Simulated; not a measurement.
Species: Mg4+. Configuration: [He] 2s2 2p4 (the NIST ground configuration). Method: scalar-relativistic Kohn-Sham, PBEsol, spin-polarised, spherical densities, finite nucleus; open shells are filled with parallel spins first; Fermi nuclear charge, rms radius 3.057 fm; computed with a radial shooting solver on a logarithmic mesh with Libxc functionals.

Normalised radial functions P(r) = r R(r), r in bohr:

r,1s up,2s up,2s down
0.005886,0.4446,0.1218,0.1198
0.00837,0.6128,0.1677,0.1650
0.01181,0.8284,0.2265,0.2228
0.01665,1.1011,0.3004,0.2954
0.02368,1.4377,0.3902,0.3838
0.0334,1.8036,0.4847,0.4767
0.04712,2.1591,0.5677,0.5583
0.067,2.4248,0.6059,0.5956
0.0945,2.4754,0.5455,0.5360
0.1333,2.2241,0.3307,0.3241
0.1895,1.6588,-0.0806,-0.0811
0.2674,0.9713,-0.6153,-0.6073
0.3771,0.4048,-1.1029,-1.0891
0.5363,0.1013,-1.2981,-1.2884
0.7564,0.0134,-1.0728,-1.0760
1.067,0.0007,-0.6036,-0.6171
1.517,0.0000,-0.2031,-0.2147
2.14,0.0000,-0.0364,-0.0402
3.019,0.0000,-0.0026,-0.0031
4.293,0.0000,0.0000,-0.0001
6.055,0.0000,0.0000,0.0000

1s up: eigenvalue -1356.9 eV, 0 radial nodes, <r> = 0.131 bohr, 90 % of the charge inside 0.234 bohr. 2s up: eigenvalue -162.89 eV, 1 radial node at r = 0.179 bohr, <r> = 0.646 bohr, 90 % of the charge inside 1.01 bohr. 2s down: eigenvalue -156.87 eV, 1 radial node at r = 0.179 bohr, <r> = 0.654 bohr, 90 % of the charge inside 1.02 bohr.

The run behind this took 0.11 s of wall time on one thread (processor not recorded).
